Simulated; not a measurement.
Reaction (redistribution): `[NH2][Al]([F])[Cl]` + `C[S][Al]([CH3])[Cl]` → `[NH2][Al]([Cl])[Cl]` + `C[S][Al]([CH3])[F]`

Calculated with an electronic-structure code (gas phase, PBE0-D4/def2-TZVP geometries, no zero-point term in ΔE). CCSD(T)/CBS adds triple-zeta CCSD(T) − MP2 to the extrapolated MP2 energy (def2 sets, frozen cores). DFT in def2-TZVPP. B3LYP here is the variant with VWN-RPA as its local correlation; programs differ in this. HSE06 is defined as in plane-wave codes. Each species was taken in one conformer, which may not be the lowest.

```json
{"level": "LDA (SPW92)", "ΔE (kJ/mol)": "5.4", "difference from CCSD(T)/CBS": "0.1"}
{"level": "PBE-D4", "ΔE (kJ/mol)": "5.3", "difference from CCSD(T)/CBS": "0.0"}
{"level": "revPBE-D4", "ΔE (kJ/mol)": "5.4", "difference from CCSD(T)/CBS": "0.1"}
{"level": "BLYP-D4", "ΔE (kJ/mol)": "5.4", "difference from CCSD(T)/CBS": "0.1"}
{"level": "r2SCAN-D4", "ΔE (kJ/mol)": "4.9", "difference from CCSD(T)/CBS": "-0.4"}
{"level": "PBE0-D4", "ΔE (kJ/mol)": "5.5", "difference from CCSD(T)/CBS": "0.2"}
{"level": "B3LYP-D4", "ΔE (kJ/mol)": "5.5", "difference from CCSD(T)/CBS": "0.2"}
{"level": "r2SCANh-D4", "ΔE (kJ/mol)": "5.1", "difference from CCSD(T)/CBS": "-0.2"}
{"level": "r2SCAN0-D4", "ΔE (kJ/mol)": "5.2", "difference from CCSD(T)/CBS": "-0.1"}
{"level": "HSE06-D4", "ΔE (kJ/mol)": "5.6", "difference from CCSD(T)/CBS": "0.3"}
{"level": "BHLYP-D4", "ΔE (kJ/mol)": "5.6", "difference from CCSD(T)/CBS": "0.3"}
{"level": "CAM-B3LYP-D4", "ΔE (kJ/mol)": "4.7", "difference from CCSD(T)/CBS": "-0.6"}
{"level": "ωB97X-V", "ΔE (kJ/mol)": "4.2", "difference from CCSD(T)/CBS": "-1.1"}
{"level": "ωB97M-V", "ΔE (kJ/mol)": "4.3", "difference from CCSD(T)/CBS": "-1.0"}
{"level": "B2PLYP", "ΔE (kJ/mol)": "5.1", "difference from CCSD(T)/CBS": "-0.2"}
{"level": "PBE-QIDH", "ΔE (kJ/mol)": "5.5", "difference from CCSD(T)/CBS": "0.2"}
{"level": "revPBE", "ΔE (kJ/mol)": "4.6", "difference from CCSD(T)/CBS": "-0.7"}
{"level": "BLYP", "ΔE (kJ/mol)": "4.6", "difference from CCSD(T)/CBS": "-0.7"}
{"level": "r2SCAN", "ΔE (kJ/mol)": "4.8", "difference from CCSD(T)/CBS": "-0.5"}
{"level": "PBE0", "ΔE (kJ/mol)": "5.1", "difference from CCSD(T)/CBS": "-0.2"}
{"level": "r2SCANh", "ΔE (kJ/mol)": "4.9", "difference from CCSD(T)/CBS": "-0.4"}
{"level": "r2SCAN0", "ΔE (kJ/mol)": "5.1", "difference from CCSD(T)/CBS": "-0.2"}
{"level": "HSE06", "ΔE (kJ/mol)": "5.2", "difference from CCSD(T)/CBS": "-0.1"}
{"level": "BHLYP", "ΔE (kJ/mol)": "4.8", "difference from CCSD(T)/CBS": "-0.5"}
{"level": "CAM-B3LYP", "ΔE (kJ/mol)": "4.2", "difference from CCSD(T)/CBS": "-1.1"}
{"level": "LC-ωPBE", "ΔE (kJ/mol)": "3.8", "difference from CCSD(T)/CBS": "-1.5"}
{"level": "RPA@PBE/def2-TZVPP", "ΔE (kJ/mol)": "4.2", "difference from CCSD(T)/CBS": "-1.1"}
{"level": "HF/def2-SVP", "ΔE (kJ/mol)": "6.0", "difference from CCSD(T)/CBS": "0.7"}
{"level": "MP2/def2-SVP", "ΔE (kJ/mol)": "6.0", "difference from CCSD(T)/CBS": "0.7"}
{"level": "CCSD/def2-SVP", "ΔE (kJ/mol)": "5.4", "difference from CCSD(T)/CBS": "0.1"}
{"level": "CCSD(T)/def2-SVP", "ΔE (kJ/mol)": "5.5", "difference from CCSD(T)/CBS": "0.2"}
{"level": "HF/def2-TZVPP", "ΔE (kJ/mol)": "5.0", "difference from CCSD(T)/CBS": "-0.3"}
{"level": "MP2/def2-TZVPP", "ΔE (kJ/mol)": "5.9", "difference from CCSD(T)/CBS": "0.6"}
{"level": "SCS-MP2/def2-TZVPP", "ΔE (kJ/mol)": "5.3", "difference from CCSD(T)/CBS": "0.0"}
{"level": "CCSD/def2-TZVPP", "ΔE (kJ/mol)": "4.8", "difference from CCSD(T)/CBS": "-0.5"}
{"level": "CCSD(T)/def2-TZVPP", "ΔE (kJ/mol)": "5.0", "difference from CCSD(T)/CBS": "-0.3"}
{"level": "HF/def2-QZVPP", "ΔE (kJ/mol)": "5.0", "difference from CCSD(T)/CBS": "-0.3"}
{"level": "MP2/def2-QZVPP", "ΔE (kJ/mol)": "6.1", "difference from CCSD(T)/CBS": "0.8"}
{"level": "SCS-MP2/def2-QZVPP", "ΔE (kJ/mol)": "5.5", "difference from CCSD(T)/CBS": "0.2"}
{"level": "HF/CBS(def2)", "ΔE (kJ/mol)": "5.0", "difference from CCSD(T)/CBS": "-0.3"}
{"level": "CCSD(T)/CBS", "ΔE (kJ/mol)": "5.3", "difference from CCSD(T)/CBS": "0"}
```

What do rigid-rotor, harmonic-oscillator terms from PBE0-D4/def2-TZVP frequencies (298.15 K, 1 bar) make of the CCSD(T)/CBS value? (An estimate is asked.)

Computed: ΔZPE = -0.2 kJ/mol, ΔH = +5.1 kJ/mol, ΔS = -6 J/(mol·K), ΔG = +6.7 kJ/mol. Modes under 50 cm⁻¹ make the entropy rough.

Largest T1 diagnostic among the species: 0.011.

Leaving LDA and LC-ωPBE aside and taking each functional with its dispersion term where it has one, the values spread over 1.4 kJ/mol, from ωB97X-V to BHLYP-D4.

CCSD(T)/CBS has its own doubt, a few kJ/mol and more with outer-core shells, so smaller differences from it don't rank the levels.

Wall times of runs on species here (6 to 11 atoms): BLYP-D4/def2-TZVPP single point (4 runs), 0.95 to 2.1 s each; PBE0-D4/def2-TZVPP single point (4 runs), 1.4 to 3.2 s each; HSE06-D4/def2-TZVPP single point (2 runs), 2.7 to 3.5 s each; r2SCANh-D4/def2-TZVPP single point (4 runs), 2.1 to 6 s each; wB97M-V/def2-TZVPP single point (4 runs), 4.6 to 14 s each; PBE0-D4/def2-TZVP vibrational analysis (4 runs), 55 s to 1.8 min each. They ran on 2 to 4 threads of AMD EPYC 9R45 (where recorded). Some hosts were shared, and the program was a development build.
